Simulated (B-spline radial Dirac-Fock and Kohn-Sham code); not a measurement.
Compton profile of Bh⁸⁹⁺

System: the Bh⁸⁹⁺ ion in the configuration [Ne] 3s2 3p6 (predicted ground configuration).

Level of theory: the impulse approximation on relativistic Hartree-Fock (Dirac-Fock) wave functions, averaged over the configuration; a B-spline atomic structure program. pz is in atomic units of momentum; subshell profiles are per electron, for a selection of subshells; open shells are spread over both j values by their weights.

| pz | J total | J 2p1/2 | J 3s1/2 | J 3p3/2 |
| --- | --- | --- | --- | --- |
| 6.3 | 0.3372 | 0.00967 | 0.0298 | 0.0274 |
| 9.2 | 0.2991 | 0.00964 | 0.0200 | 0.0245 |
| 13 | 0.2386 | 0.00954 | 0.0101 | 0.0180 |
| 20 | 0.1444 | 0.00905 | 0.00386 | 0.00638 |
| 29 | 0.08773 | 0.00779 | 0.00346 | 0.00173 |
| 42 | 0.05165 | 0.00540 | 0.00146 | 0.00147 |
| 61 | 0.02380 | 0.00264 | 0.000199 | 0.000676 |
| 89 | 0.009402 | 0.000874 | 0.000112 | 0.000139 |
| 130 | 0.003531 | 0.000218 | 7.45e-05 | 1.81e-05 |

Question: What is the peak value J(0), and which subshell contributes most to it?

Answer: J(0) = 0.3721. The 3p3/2 subshell gives the largest part, 31 %.

Mean momentum ⟨p⟩ by subshell (a.u.): 1s1/2 156, 2s1/2 55.3, 2p1/2 70.5, 2p3/2 50.1, 3s1/2 28.1, 3p1/2 33.0, 3p3/2 27.1.

Values without a named source are computed, but for edge energies of neutral atoms, which are taken from tables.
